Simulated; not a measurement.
`BCC(C)=S` + `BS` → `BCBS` + `CC=S`  (formal exchange of groups at a C–C bond)

Isolated molecules relaxed with PBE0-D4/def2-TZVP; ΔE leaves out vibrations. CCSD(T)/CBS adds triple-zeta CCSD(T) − MP2 to the extrapolated MP2 energy (def2 sets, frozen cores). This one scheme is used for every species. Functionals use def2-TZVPP. B3LYP here is the variant with VWN-RPA as its local correlation; programs differ in this. Each species was taken in one conformer, which may not be the lowest.

(1) Is it downhill or uphill in electronic energy at CCSD(T)/CBS, and by how much? (Best estimate.)

(2) What do these levels give: r2SCAN-D4, B3LYP-D4, B2PLYP, PBE, HF/def2-QZVPP, CCSD/CBS(def2)? (Best estimate.)

Largest T1 diagnostic among the species: 0.016.

Results:

(1) Computed: Downhill: ΔE = -34.9 kJ/mol.

(2) Computed: r2SCAN-D4 -36.1, B3LYP-D4 -34.2, B2PLYP -36.1, PBE -39.8, HF/def2-QZVPP -30.9, CCSD/CBS(def2) -35.1 kJ/mol.

The D4 term adds +4.0 kJ/mol with B3LYP and +2.2 kJ/mol with PBE0; it sums over pairs of atoms, weighted by their polarisabilities, and B3LYP, whose exchange is more repulsive, gets the larger term. In def2-TZVPP, CCSD(T) changes the Hartree–Fock value by −4.8 kJ/mol (the triples alone add +0.2 kJ/mol) and MP2 changes it by −3.2 kJ/mol.

Wall times of runs on species here (5 to 12 atoms): PBE0-D4/def2-TZVPP single point (4 runs), 0.55 to 9.6 s each; CCSD(T)/def2-TZVPP single point (4 runs), 1.5 s to 3.1 min each. They ran on 2 to 4 threads of various AMD EPYC, Arm Neoverse and Intel Xeon processors. The hosts were shared, so the times are rough. The program was a development build.
